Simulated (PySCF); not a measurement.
## A computed series [M(NH3)]3+

Computed with PySCF 2.14.0, B3LYP, def2-SVP on the ligands, density fitting, scalar-relativistic core potentials, no spin-orbit coupling, vacuum. Each member is relaxed from one template within its symmetry. Distances are means of the shortest metal–ligand contacts, charges and spins Mulliken's; removal energies are rigid, with the ligand's formal charge and no counterpoise, so too large; for an anion taken off a cation in vacuum most of it is the attraction of opposite charges, and multiply charged cations can part far more cheaply with an electron moved from ligand to metal. lcecp potentials hold a fixed number of 4f electrons in the core, out of states, spins and gaps.

Q: Order these by the M–NH3 distance, lowest first.
A. Dy, lcecp-1-SVP with ECP55
B. Ac, Stuttgart RSC 1997 with ECP60
C. Yb, lcecp-1-SVP with ECP59

A: C (2.275), A (2.328), B (2.571).

Q: What else do they give?

A: 
```tsv
metal	basis on the metal	point group	M–NH3 (Å)	charge on M (e)	removal of one NH3 (eV)	unstable modes (below −25 cm⁻¹)
Dy	lcecp-1-SVP with ECP55	C3v	2.328	2.45	5.83	0
Yb	lcecp-1-SVP with ECP59	C3v	2.275	2.43	6.17	0
Ac	Stuttgart RSC 1997 with ECP60	C3v	2.571	2.52	4.54	0
```

One start shape was tried for each, so a minimum needn't be the lowest isomer.

Cost: 12 timed runs behind this (inputs of 5 atoms) needed 0.1 to 47 s of wall time each (median 9.8 s), on 2 threads of Arm Neoverse V1 or Arm Neoverse V2. The hosts were shared with other jobs.
